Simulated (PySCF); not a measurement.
# `CCc1cncnc1Cl`, C$_{6}$H$_{7}$ClN$_{2}$

Geometry (Å), atoms numbered from 1 in this order:
```xyz
16

C    -2.086    0.444   -0.586
C    -1.320   -0.589    0.244
C     0.147   -0.305    0.201
C     1.001   -0.910   -0.717
N     2.295   -0.642   -0.795
C     2.767    0.247    0.054
N     2.066    0.889    0.971
C     0.779    0.618    1.038
Cl   -0.104    1.469    2.243
H    -3.151    0.231   -0.557
H    -1.754    0.421   -1.622
H    -1.921    1.444   -0.192
H    -1.505   -1.589   -0.154
H    -1.668   -0.552    1.277
H     0.626   -1.644   -1.419
H     3.822    0.477    0.003
```

Level of theory: GIAO B97-2/pcSseg-1 magnetisability, rotational g tensor and spin-rotation constants, non-relativistic, gas phase in PySCF. Geometry: GFN2-xTB.

Q: Give the nuclear spin-rotation constants along the inertial axes (H = +C I·J) beside the isotropic shieldings.

A: Rotational constants 1.8526, 1.3957, 0.8526 GHz. A star marks the isotopologue with that one atom substituted, in its own axes.
| atom | isotope | Caa (kHz) | Cbb (kHz) | Ccc (kHz) | mean (kHz) | σ (ppm) |
| --- | --- | --- | --- | --- | --- | --- |
| N5 | 14N | 0.405 | 0.366 | 0.021 | 0.264 | -57.1 |
| N7 | 14N | 0.494 | 0.278 | 0.033 | 0.268 | -56.2 |
| Cl9 | 35Cl | 0.433 | 0.411 | 0.281 | 0.375 | 665.0 |
| H10 | 1H | -0.027 | -0.107 | -0.091 | -0.075 | 30.5 |
| H11 | 1H | -0.116 | -0.100 | -0.062 | -0.093 | 30.9 |
| H12 | 1H | -0.181 | -0.038 | -0.061 | -0.093 | 30.4 |
| H13 | 1H | -0.184 | -0.010 | -0.064 | -0.086 | 29.4 |
| H14 | 1H | -0.061 | -0.096 | -0.058 | -0.072 | 28.8 |
| H15 | 1H | -0.197 | 0.164 | -0.073 | -0.035 | 23.1 |
| H16 | 1H | 0.102 | -0.066 | -0.060 | -0.008 | 22.7 |
| C1 | 13C* | 0.252 | 0.212 | 0.118 | 0.194 | 168.1 |
| C2 | 13C* | 0.287 | 0.218 | 0.138 | 0.214 | 157.8 |
| C3 | 13C* | 0.812 | 0.566 | 0.119 | 0.499 | 46.9 |
| C4 | 13C* | 0.706 | 0.710 | 0.155 | 0.523 | 26.4 |
| C6 | 13C* | 0.866 | 0.549 | 0.175 | 0.530 | 27.0 |
| C8 | 13C* | 0.897 | 0.550 | 0.199 | 0.549 | 17.6 |

For the geometry as given, no vibrational averaging.

A run of the PySCF calculation behind this (16 atoms in its input) needed 70 s (wall time) on one thread of Arm Neoverse N1, with a peak memory of 0.9 GiB. The host was shared with other jobs.
